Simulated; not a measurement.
One change: `CBSCN` becomes `BSCN`.

PBE0-D4/def2-TZVP geometries, multiplicity 1. Each molecule was computed in one conformer, which needn't be the lowest.

```
                                          property  `CBSCN`
  size of the dipole moment (B3LYP/def2-TZVPP) / D     0.61
             HOMO–LUMO gap (B3LYP/def2-TZVPP) / eV     5.91
                 HOMO energy (PBE/def2-TZVPP) / eV    -5.73
size of the dipole moment (ωB97M-V/def2-TZVPP) / D     0.59
             LUMO energy (ωB97M-V/def2-TZVPP) / eV     1.21
              HOMO–LUMO gap (PBE0/def2-TZVPP) / eV     6.32
```

(1) Give the same properties after the change, and the shifts. (An estimate is asked.)

Answers

(1) The program gave:
```json
{"property": "size of the dipole moment (B3LYP/def2-TZVPP) / D", "`BSCN`": "2.61", "shift": "2.00"}
{"property": "HOMO–LUMO gap (B3LYP/def2-TZVPP) / eV", "`BSCN`": "5.82", "shift": "-0.09"}
{"property": "HOMO energy (PBE/def2-TZVPP) / eV", "`BSCN`": "-5.85", "shift": "-0.12"}
{"property": "size of the dipole moment (ωB97M-V/def2-TZVPP) / D", "`BSCN`": "2.59", "shift": "2.00"}
{"property": "LUMO energy (ωB97M-V/def2-TZVPP) / eV", "`BSCN`": "0.89", "shift": "-0.32"}
{"property": "HOMO–LUMO gap (PBE0/def2-TZVPP) / eV", "`BSCN`": "6.26", "shift": "-0.06"}
```

With PBE0 the HOMO falls by 0.26 eV and the LUMO falls by 0.33 eV, so the gap narrows by about 0.07 eV. PBE moves the HOMO by -0.12 eV and ωB97M-V by -0.37 eV. Dipoles are sizes alone; their direction can turn.

B3LYP here is the variant with VWN-RPA as its local correlation; programs differ in this.

Positive LUMOs are unbound, so they and the gaps depend on the basis.

Wall times of runs on species here (10 to 13 atoms): PBE0-D4/def2-TZVPP single point (2 runs), 2.5 to 3.4 s each on 2 to 4 threads; wB97M-V/def2-TZVPP single point (2 runs), 9.5 to 14 s each on 2 to 4 threads; B97M-V/def2-TZVPP single point, 12 s on 2 threads; PBE0-D4/def2-TZVP relaxation (2 runs), 41 to 71 s each on 2 to 4 threads; PBE0-D4/def2-TZVP vibrational analysis, 2.4 min on 2 threads. They ran on Arm Neoverse V1 or Arm Neoverse V2. The hosts were shared, and the program was a development build.
